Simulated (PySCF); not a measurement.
Structure from NMR data

An unknown has the formula C4H11FOSi. Its calculated NMR data are:

1H NMR (400 MHz, computed): δ 5.03 (m, 1H), 4.25 (m, 1H), 1.40 (d, 3H), 1.27 (d, 3H), 0.19 (m, 3H).

13C{1H} NMR (computed): δ 71.2 (CH), 28.0 (CH3), 27.8 (CH3), -0.4 (CH3).

Equivalent nuclei averaged, one computed conformer, in vacuum, no relativistic terms. NMR shieldings at PBE0/pcSseg-1/GIAO; GFN2-xTB structure; PySCF.

Shifts are taken against calculated references (same method and geometry level): TMS for 1H and 13C.

Q: Which of these isomers gave the spectra?
A. CC(C)O[Si@H](C)F
B. CC(C)(CF)O[SiH3]
C. CO[SiH2]C(C)(C)F

A: A. 

1. The formula gives 0 degrees of unsaturation.
2. 4 carbon signals for 4 carbons: no two carbons are equivalent.
3. Carbon types of the structure: 1 × CH, 3 × CH3, leaving 1 H on heteroatoms.
4. δC 71.2: sp3 CH bonded to O; pulled downfield by the heteroatom.
5. δC 28.0, 27.8: methyl carbon; saturated and bonded to C and H only.
6. δC -0.4: methyl carbon bonded to Si; an electropositive neighbour leaves it electron-rich and shielded.
7. δH 4.25: hydrogen on an sp3 CH bonded to O; its carbon carries O, hence the downfield position.
8. δH 0.19: hydrogen on a methyl carbon bonded to Si; an electropositive neighbour shields it, as in TMS itself.

The others: CO[SiH2]C(C)(C)F would give 3 carbon signals, not 4; CC(C)(CF)O[SiH3] would give 3 carbon signals, not 4.

Splittings by 19F in the carbon and heteronuclear signals aren't shown, as no couplings were computed. Shifts are as computed. Against solution values, carbons near 30 ppm lie about +3 ppm off and those near 130 ppm about +5 ppm. Of 1211 compounds with measured shifts, 218 miss one by over three times the rms of a fit or turn the order of signals round; such compounds aren't used in these exercises. Multiplicities follow the n + 1 count of equivalent neighbours, as no J values were calculated; m marks all less simple cases, F and P coupling included.

Timing: 3 timed runs behind this (PBE0/pcSseg-1 NMR shielding; inputs of 18 atoms) took 27 to 35 s of wall time each, on one thread of Intel Xeon Platinum 8581C. The hosts were shared with other jobs, which can slow a run.
